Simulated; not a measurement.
Species: Fr LVI. Configuration: [Ar] 3d10 4s2 4p2.

All-electron calculation, Dirac Kohn-Sham, PBE, spin-unpolarised, spherical densities, point nucleus; open shells are shared between the two j in proportion to 2j + 1. Program: a radial shooting solver on a logarithmic mesh with Libxc functionals.

Energy parts (eV):
total: -596989.78
kinetic: 723482.58
electron-nucleus: -1416404.21
Hartree: 104359.84
exchange-correlation: -8427.99

Orbitals (lengths in bohr, moments of r in powers of bohr; r(max) is where P^2 peaks):
orbital,occ.,eigenvalue (eV),<r>,r(max),<1/r>
1s1/2,2,-104367.2,0.01479,0.008939,111.7
2s1/2,2,-21605.44,0.06133,0.05268,27.94
2p1/2,2,-20920.63,0.05001,0.03811,27.84
2p3/2,4,-17999.16,0.05952,0.04640,21.41
3s1/2,2,-7518.585,0.1571,0.1472,10.40
3p1/2,2,-7218.144,0.1478,0.1366,10.30
3p3/2,4,-6527.544,0.1638,0.1526,8.609
3d3/2,4,-6059.998,0.1413,0.1175,8.488
3d5/2,6,-5913.807,0.1461,0.1218,8.130
4s1/2,2,-3668.094,0.3117,0.3097,5.048
4p1/2,0.666667,-3536.515,0.3065,0.3038,4.972
4p3/2,1.33333,-3299.403,0.3292,0.3285,4.383

The highest occupied level is 4p3/2 at -3299.4 eV. For comparison, the ionisation energy in NIST's Atomic Spectra Database is 3556 eV (theoretical). In exact Kohn-Sham theory the highest level is minus the ionisation energy, but local and semilocal functionals leave it too shallow, through self-interaction and a potential that decays too fast; potentials with the right tail come closer. Summed over all electrons, <r^2> = 0.9615 bohr^2, which gives a Langevin (diamagnetic) susceptibility term of -0.761 x 10^-6 cm^3/mol.

Beside tabulated values, note that spin-unpolarised runs miss the spin-polarisation part of the exchange energy of open shells.

Time and hardware: the run behind this took 0.09 s on one thread (processor not recorded).
